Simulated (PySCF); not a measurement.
Work out the structure from these simulated measurements.

Formula: C3H11NSi2.

| Item | Value |
| --- | --- |
| NMR, other nuclei | isotropic shieldings of nuclei other than C and H, by class: 239 (1 N), 350 (1 Si), 381 (1 Si) ppm [GIAO CAM-B3LYP/pcSseg-1] |
| 13C NMR | chemical shifts (computed TMS as zero) by class: 28.2 (1 C), -5.0 (2 C) ppm [GIAO CAM-B3LYP/pcSseg-1] |
| Rotational structure | rotational constants A, B, C: 4.791, 1.378, 1.237 GHz [PBE0-D3(BJ)/def2-SVP] |
| XPS | Si2p3/2 106.3, Si2p3/2 106.3, C1s 289.3 (×2), C1s 291.5, N1s 404.2, Si1s 1846.1, Si1s 1846.2 eV [ΔSCF SCAN, pcX-2 on the ionised atom, pcseg-1 elsewhere, spin-free X2C, 2p3/2 from a spin–orbit splitting computed afterwards within the 2p shell] |
| 1H NMR | chemical shifts (computed TMS as zero) by class: 5.42 (1 H), 4.81 (1 H), 4.77 (1 H), 2.61 (3 H), 0.23 (2 H), 0.19 (2 H), -0.21 (1 H) ppm [GIAO CAM-B3LYP/pcSseg-1] |
| Triplet | lowest triplet excitation (Tamm–Dancoff): 5.77 eV [TDA CAM-B3LYP/def2-SVPD] |
| Dipole | 1.28 D [CAM-B3LYP/def2-SVPD] |
| UV, first state | lowest singlet excitation: 6.01 eV (206 nm, f = 0.001) [TDDFT CAM-B3LYP/def2-SVPD] |

The electronic properties come from PySCF, for the isolated species, density fitting. Levels stand in brackets. Isolated species at its PBE0-D3(BJ)/def2-SVP geometry (one conformer only). Each NMR value is the plain mean over a class of atoms that symmetry, rotation or inversion makes alike.

Question: What is the compound? Reason from the data.

Answer: Numbering: `[CH3:1][NH:2][SiH:3]1[CH2:4][SiH2:5][CH2:6]1`. Its formula, C3H11NSi2, gives 1 degree of unsaturation: 1 ring and 0 π bonds in the structure found. 3 carbons fall into 2 classes; from least to most shielded: N-methyl carbon [C1] (28.2 ppm), ring sp3 carbon bound to silicon [C4/C6] (-5.0 ppm, 2 C). Hydrogen classes from least to most shielded: 1 H on an SiH silicon, Si3 (5.42 ppm), 1 H on an SiH2 silicon, Si5 (4.81 ppm), 1 H on an SiH2 silicon, Si5 (4.77 ppm), 3 H on an N-methyl carbon, C1 (2.61 ppm), 2 H on 2 like atoms (sp3 carbon bound to silicon), C4/C6 (0.23 ppm), 2 H on 2 like atoms (sp3 carbon bound to silicon), C4/C6 (0.19 ppm), 1 H on a silicon-bound nitrogen, N2 (-0.21 ppm). The other shieldings belong to: 239 ppm, silicon-bound nitrogen [N2]; 350 ppm, SiH silicon [Si3]; 381 ppm, SiH2 silicon [Si5]. The core levels belong to: Si2p3/2 106.3 eV, SiH2 silicon [Si5]; Si2p3/2 106.3 eV, SiH silicon [Si3]; C1s 289.3 eV, sp3 carbon bound to silicon [C4/C6]; C1s 291.5 eV, N-methyl carbon [C1]; N1s 404.2 eV, silicon-bound nitrogen [N2]; Si1s 1846.1 eV, SiH2 silicon [Si5]; Si1s 1846.2 eV, SiH silicon [Si3]. One atom of each topological class was ionised and stands for its class. The optimised geometry has point group C1 and is an asymmetric top. Structure: `CN[SiH]1C[SiH2]C1`. Computed isomers that give other values at the same levels: `CNC1[SiH2]C[SiH2]1` (core binding energies: Si2p3/2 106.3 (×2), C1s 289.6, C1s 290.1, C1s 291.2, N1s 404.7, Si1s 1846.1 (×2) eV); `C[C@@H]1C[SiH2]N[SiH2]1` (lowest singlet excitation: 6.26 eV (198 nm, f = 0.006)); `N[Si@H]1CCC[SiH2]1` (core binding energies: Si2p3/2 105.9, Si2p3/2 106.1, C1s 289.7, C1s 289.8, C1s 290.4, N1s 404.4, Si1s 1845.5, Si1s 1845.9 eV). The assignments are read from this structure; whether some other isomer fits the data as well wasn't checked.

The values belong to the conformer `[CH3:1][NH:2][SiH:3]1[CH2:4][SiH2:5][CH2:6]1`: C1–N2–Si3–C4 -165°.

Run times: 7 timed runs behind this (inputs of 17 atoms) took 22 s to 3 min of wall time each (median 83 s), on one thread (processor not recorded). For example: CAM-B3LYP/pcSseg-1 NMR shielding, 22 s; PBE0-D3(BJ)/def2-SVP geometry optimisation, 51 s; TDDFT CAM-B3LYP/def2-SVPD (2 runs), 1.8 to 2.2 min each. The times give a sense of scale, and aren't a controlled comparison.
